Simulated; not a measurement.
Reaction (ligand exchange at a Zn–O bond): `[NH2][Zn][O][SiH3]` + HBr → `[NH2][Zn][Br]` + `O[SiH3]`

Computed with an electronic-structure code on PBE0-D4/def2-TZVP structures; ΔE is electronic, products minus reactants. CCSD(T)/CBS is the MP2 limit (def2-TZVPP, def2-QZVPP) plus CCSD(T) − MP2 in def2-TZVPP, frozen cores. DFT in def2-TZVPP. HSE06 is defined as in plane-wave codes. For Br outer-core shells are correlated without core-valence functions, which leaves a few kJ/mol of doubt a bond. Scalar relativity is left out up to krypton. Each species was taken in one conformer, which may not be the lowest.

`[NH2][Zn][O][SiH3]`:

Cartesian coordinates in Å:
```
N -0.018 0.581 -2.829
Zn -0.263 0.307 -1.059
O -0.690 0.112 0.639
Si -0.108 -0.378 2.070
H 0.704 1.247 -3.071
H 0.137 -0.252 -3.381
H 0.517 -1.732 1.980
H 0.935 0.556 2.588
H -1.213 -0.441 3.064
```

HBr:

Cartesian coordinates in Å:
```
Br 0.660 0.251 -0.077
H -0.660 -0.251 0.077
```

`[NH2][Zn][Br]`:

Cartesian coordinates in Å:
```
N -0.284 -0.829 -0.488
Zn 0.140 0.787 0.224
Br 0.583 2.848 0.954
H 0.498 -1.419 -0.736
H -0.936 -1.387 0.046
```

`O[SiH3]`:

```xyz
6

O     0.248    1.233   -0.247
Si    0.091   -0.383    0.034
H    -0.526    1.784   -0.131
H    -0.323   -0.659    1.437
H     1.426   -0.971   -0.222
H    -0.916   -1.003   -0.870
```

| level | ΔE (kJ/mol) |
| --- | --- |
| HSE06-D4 | -93.7 |
| SCS-MP2/def2-QZVPP | -82.0 |

(1) What does CCSD(T)/CBS give? (Best estimate.)

Largest T1 diagnostic among the species: 0.015.

## Answers

(1) Computed: -87.9 kJ/mol. The listed levels differ from it by -5.8, 5.9 kJ/mol.

From r2SCAN to r2SCAN0 (25 % exact exchange), in def2-TZVPP and without D4, ΔE moves by −7.2 kJ/mol. In def2-TZVPP, CCSD(T) changes the Hartree–Fock value by +26.4 kJ/mol (the triples alone add +2.6 kJ/mol) and MP2 by +26.2 kJ/mol. Leaving LDA and LC-ωPBE aside and taking each functional with its dispersion term where it has one, the values, not all of them listed here, spread over 15.9 kJ/mol, from r2SCAN0-D4 to BLYP-D4. LDA lies +4.9 kJ/mol from PBE without D4.

Wall times of runs on species here (2 to 9 atoms): BLYP-D4/def2-TZVPP single point (4 runs), 0.44 to 2.3 s each on 2 to 4 threads; LC-wPBE/def2-TZVPP single point (3 runs), 0.55 to 7.5 s each on 2 to 4 threads; CCSD(T)/def2-TZVPP single point (2 runs), 0.89 to 5.5 s each on 2 threads; MP2/def2-QZVPP single point, 4.3 s on 2 threads; CCSD(T)/def2-QZVPP single point, 6.5 s on 2 threads; PBE0-D4/def2-TZVP vibrational analysis (4 runs), 3.5 s to 1.9 min each on 2 to 4 threads. They ran on AMD EPYC 7R13 or Arm Neoverse V1 (where recorded). Some hosts were shared, so the times are rough. The program was a development build.
